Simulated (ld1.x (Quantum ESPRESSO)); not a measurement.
## Logarithmic derivatives: Lu (Z = 71), ultrasoft

```
Element                 : lutetium (Lu)
Generator               : ld1.x (Quantum ESPRESSO) 7.5
Type                    : ultrasoft
Functional              : PBE
Relativity              : scalar-relativistic
Frozen core             : [Kr] 4d10
Valence charge          : 25
Reference configuration : 4f14 5s2 5p6 5d1 6s1.5 6p0.5
Partial waves           : 5s (bound): rcut 1.50, rcutus 1.85 bohr; 6s (bound): rcut 1.50, rcutus 1.85 bohr; 5p (bound): rcut 1.95, rcutus 2.50 bohr; 6p (bound): rcut 1.95, rcutus 2.50 bohr; 5d (bound): rcut 2.75, rcutus 3.45 bohr; 5d channel at 0.4 Ry: rcut 2.75, rcutus 3.45 bohr; 4f (bound): rcut 0.50, rcutus 0.65 bohr; 4f channel at 1.7 Ry: rcut 0.50, rcutus 0.65 bohr
Local potential         : all-electron potential smoothed inside 0.85 bohr (lloc = -1)
Core correction         : none
Augmentation charge     : built from norm-conserving waves at rcut, not smoothed further
```

The phase is arctan(r·u′/u) with u = r·R(r), unwrapped; energies in Ry, scanned from -7 to 5 Ry. A pole is an energy at which the radial function vanishes at the test radius. The pseudo phase is shifted by a multiple of π to meet the all-electron one at the reference energy, and phase errors are pseudo minus all-electron; the curves can meet again beyond the range given. Levels narrower than the energy grid can be missing from the lists of poles.

| channel | radius (bohr) | reference energy (Ry) | poles, all-electron | poles, pseudo | unbroken range about the reference energy with phases within 0.05 rad | phase error 1 Ry above the reference energy (rad) |
| --- | --- | --- | --- | --- | --- | --- |
| s | 3.74 | -0.37 | 0.39, 4.55 | 0.63 | not even at the reference energy | +0.062 |
| p | 3.74 | -0.12 | -2.37, 1.25 | -2.44, 2.29 | not even at the reference energy | +0.215 |
| d | 3.74 | -0.17 | 0.07, 2.90 | -1.74, 0.07 | not even at the reference energy | +0.288 |
| f | 3.74 | -0.76 | -0.76, 2.08 | 2.03 | not even at the reference energy | -0.018 |

A Bessel basis up to 400 Ry misses an occupied level by 0.11 Ry, so cutoffs and ghosts were not judged. Its overlap operator is not positive definite in a basis up to 400 Ry (lowest eigenvalue s -0.25, p -1.41, d -6.49), so the file is unfit for use: the generalised eigenproblem breaks down once the basis is large enough, and its test numbers describe a broken file. The potential misses its own reference levels by up to 1.5 eV, so it is not fit for use.

Phases in the p channel:

```json
{"E (Ry)": "-7.00", "all-electron": "1.466", "pseudo": "1.466"}
{"E (Ry)": "-6.48", "all-electron": "1.462", "pseudo": "1.462"}
{"E (Ry)": "-5.96", "all-electron": "1.457", "pseudo": "1.457"}
{"E (Ry)": "-5.44", "all-electron": "1.451", "pseudo": "1.451"}
{"E (Ry)": "-4.92", "all-electron": "1.444", "pseudo": "1.444"}
{"E (Ry)": "-4.40", "all-electron": "1.436", "pseudo": "1.436"}
{"E (Ry)": "-3.88", "all-electron": "1.426", "pseudo": "1.426"}
{"E (Ry)": "-3.36", "all-electron": "1.413", "pseudo": "1.413"}
{"E (Ry)": "-2.84", "all-electron": "1.394", "pseudo": "1.393"}
{"E (Ry)": "-2.32", "all-electron": "-1.717", "pseudo": "-1.740"}
{"E (Ry)": "-1.80", "all-electron": "-1.788", "pseudo": "-1.787"}
{"E (Ry)": "-1.28", "all-electron": "-1.843", "pseudo": "-1.838"}
{"E (Ry)": "-0.76", "all-electron": "-1.958", "pseudo": "-1.935"}
{"E (Ry)": "-0.24", "all-electron": "-2.398", "pseudo": "-2.200"}
{"E (Ry)": "0.28", "all-electron": "-4.160", "pseudo": "-3.393"}
{"E (Ry)": "0.80", "all-electron": "-4.596", "pseudo": "-4.356"}
{"E (Ry)": "1.32", "all-electron": "-4.726", "pseudo": "-4.574"}
{"E (Ry)": "1.84", "all-electron": "-4.814", "pseudo": "-4.664"}
{"E (Ry)": "2.36", "all-electron": "-4.927", "pseudo": "-4.718"}
{"E (Ry)": "2.88", "all-electron": "-5.242", "pseudo": "-4.761"}
{"E (Ry)": "3.40", "all-electron": "-7.014", "pseudo": "-4.801"}
{"E (Ry)": "3.92", "all-electron": "-7.608", "pseudo": "-4.851"}
{"E (Ry)": "4.44", "all-electron": "-7.739", "pseudo": "-4.928"}
{"E (Ry)": "4.96", "all-electron": "-7.800", "pseudo": "-5.097"}
```

Run time: the calculation behind this took 3.3 s of wall time on one thread (processor not recorded).
